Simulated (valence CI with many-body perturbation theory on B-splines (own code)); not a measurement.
## No XCVI: input, log and results

Computed by configuration interaction combined with many-body perturbation theory (CI+MBPT): five valence electrons over a frozen Dirac-Fock core [He], radial functions for each j: 9 s, 9 p, 8 d, 6 f, 3 g, 1 h, with the one-electron correlation potential Σ1 (screened to all orders), the two-electron term Σ2, the three-electron term Σ3, Breit, model QED; selected single and double excitations, second order for the rest (own B-spline code, finite nucleus).

Command, and the settings that its task file holds:

```sh
python run_cv.py task.json out
```

```
atom No  Z=102  mass_number=259  rms_radius_fm=5.8989
core [He]
valence 2s2 2p3
avg = 1
basis = M
breit = 1
cap = 40000
capref = 1200
cscale = 1
de = 0.0
dress = 0
eps = 2e-08
h = 0.27
hh = 1
l2 = 3
lcore = 6
maxit = 60
n2 = 5
natural = 1
nlev = 45
nno = [5, 5, 5, 4, 2, 1]
nroot = 26
nsp = [4, 4, 3, 2, 1, 0]
pt2 = 1
qed = 1
rpa = 1
s1 = 1
s2 = 1
s3 = 1
screen = 1
tol = 2e-05
```

Question: Roughly how long does this run take on one core of Arm Neoverse V2, and how much memory?

Answer: 2.4 min on 1 thread of Arm Neoverse V2 (shared host), peak memory 1.2 GiB.

Log. The first blocks belong to the next ion, which gives the ionisation energy. Fields: 2J, parity (1 odd), roots, reference size, generating configurations, candidates as configurations/state functions, variational space P, stored matrix elements, Davidson steps; e2 is the range of second-order energies in hartree. The first line gives the box (bohr), its intervals, the orbitals and the steps of their self-consistent field. Window is the range of levels sought, series limit the energy at which the first omitted orbital would enter, core excitation an estimate of the first excitation out of the core, left out the lowest levels not solved, and shifts from estimates the range by which levels moved from their first estimate, all in cm⁻¹.

```
rmax 0.9 intervals 52 orbitals 63 references ['2s2 2p3', '2s 2p4', '2p5'] scf 2 t 0.4
2J=0 par=0 roots 2 ref 28 generators 3 cand 3355/4621 P 1961/2781 nnz 1e+06 it 4
2J=0 par=0 roots 2 ref 28 generators 3 cand 1420/1868 P 2217/3184 nnz 1.3e+06 it 4
   second order: generators 4 cand 1164/1465 e2 -0.00001 -0.00000
reference levels 591, estimated 344, window 203239247 1/cm; series limit 225400028, core excitation 988650025
2J=3 par=1 roots 17 ref 100 generators 12 cand 28102/192618 P 2127/7998 nnz 4.8e+06 it 5
2J=3 par=1 roots 17 ref 100 generators 15 cand 29647/214449 P 7454/39991 nnz 7.4e+07 it 7
   second order: generators 20 cand 29028/233833 e2 -0.00659 -0.00128
2J=5 par=1 roots 11 ref 85 generators 8 cand 27299/232429 P 1932/7999 nnz 5.5e+06 it 5
2J=5 par=1 roots 11 ref 85 generators 11 cand 28954/259989 P 6560/39990 nnz 8.1e+07 it 5
   second order: generators 16 cand 29867/304105 e2 -0.00606 -0.00338
2J=1 par=1 roots 12 ref 66 generators 10 cand 24109/104733 P 2866/7997 nnz 4e+06 it 5
2J=1 par=1 roots 12 ref 66 generators 13 cand 24856/114189 P 10490/39991 nnz 6.8e+07 it 5
   second order: generators 19 cand 21700/102356 e2 -0.00134 -0.00019
2J=5 par=0 roots 13 ref 67 generators 10 cand 29058/237747 P 2097/7993 nnz 5.5e+06 it 5
2J=5 par=0 roots 13 ref 67 generators 12 cand 29590/250792 P 6868/39977 nnz 8e+07 it 6
   second order: generators 18 cand 30412/306787 e2 -0.00665 -0.00286
2J=1 par=0 roots 13 ref 56 generators 11 cand 24180/104952 P 2906/8000 nnz 4.2e+06 it 5
2J=1 par=0 roots 13 ref 56 generators 12 cand 23185/105030 P 10643/39997 nnz 6.7e+07 it 8
   second order: generators 18 cand 20866/96859 e2 -0.00151 -0.00016
2J=3 par=0 roots 16 ref 77 generators 10 cand 28153/192910 P 2044/7995 nnz 5.5e+06 it 5
2J=3 par=0 roots 16 ref 77 generators 12 cand 28806/203371 P 7366/39996 nnz 7.5e+07 it 8
   second order: generators 19 cand 29680/234786 e2 -0.00601 -0.00227
2J=7 par=1 roots 6 ref 54 generators 5 cand 19290/180767 P 1895/7989 nnz 5e+06 it 5
2J=7 par=1 roots 6 ref 54 generators 7 cand 21588/212945 P 5839/40000 nnz 9.7e+07 it 5
   second order: generators 10 cand 22607/262332 e2 -0.00260 -0.00101
2J=7 par=0 roots 5 ref 35 generators 4 cand 16772/164723 P 1861/7998 nnz 5.2e+06 it 5
2J=7 par=0 roots 5 ref 35 generators 5 cand 18189/182049 P 5595/39979 nnz 1e+08 it 5
   second order: generators 8 cand 18702/212719 e2 -0.00166 -0.00063
2J=9 par=0 roots 2 ref 16 generators 2 cand 8634/75858 P 1761/7983 nnz 5.8e+06 it 5
2J=9 par=0 roots 2 ref 16 generators 2 cand 7645/70391 P 4290/30893 nnz 9.8e+07 it 5
   second order: generators 4 cand 9999/108069 e2 -0.00008 -0.00004
2J=9 par=1 roots 2 ref 22 generators 2 cand 10160/106161 P 1692/7999 nnz 5.7e+06 it 5
2J=9 par=1 roots 2 ref 22 generators 5 cand 18280/214470 P 5199/39979 nnz 1.4e+08 it 5
   second order: generators 6 cand 16309/196700 e2 -0.00012 -0.00007
left out: unestimated 243603143, estimated 240474757, shifts from estimates -201 to 139
operators 0.1
```

The Davidson iterations converged.

The last digits are not significant, and no measured levels were compared; by estimate large intervals hold to a few tenths of a per cent, small ones and those within an open d or f shell to about a per cent. Among the levels kept, up to 1500 cm⁻¹ of a level comes from second order outside the variational space, and about a tenth of that is noise between levels of different J, which matters for small intervals.

```yaml
Valence_energy: -7334.426 hartree
Ionisation_energy: "33196 eV (NIST: 33200 ± 400 eV (theoretical))"
Reference_configurations_for_the_orbitals: 2s2 2p3, 2s 2p4, 2p5
Radial_orbitals: 63
Box_radius: 0.878 bohr
Largest_variational_space: 40000
Lowest_levels: (2s^2 2p1/2^2 2p3/2) J=3/2 0.00, (2s^2 2p1/2 2p3/2^2) J=3/2 53847, (2s^2 2p1/2 2p3/2^2) J=5/2 53985, (2s^2 2p1/2 2p3/2^2) J=1/2 54754, (2s 2p1/2^2 2p3/2^2) J=5/2 58600, (2s 2p1/2^2 2p3/2^2) J=1/2 59994, (2s 2p1/2^2 2p3/2^2) J=3/2 60011, (2s^2 2p3/2^3) J=3/2 108880, (2s 2p1/2 2p3/2^3) J=3/2 [a] 112920, (2s 2p1/2 2p3/2^3) J=5/2 113260, (2s 2p1/2 2p3/2^3) J=1/2 114270, (2s 2p1/2 2p3/2^3) J=3/2 [b] 114270, (2p1/2^2 2p3/2^3) J=3/2 119520, (2s^2 2p1/2^2 3s) J=1/2 131310 × 10³ cm⁻¹
```

Levels are named by their leading jj configuration (3d3/2^4 stands for four electrons in 3d with j = 3/2), which in mixed levels can hold well under half, so a name can repeat and another be missing. Letters in brackets count levels of one name in rising energy.
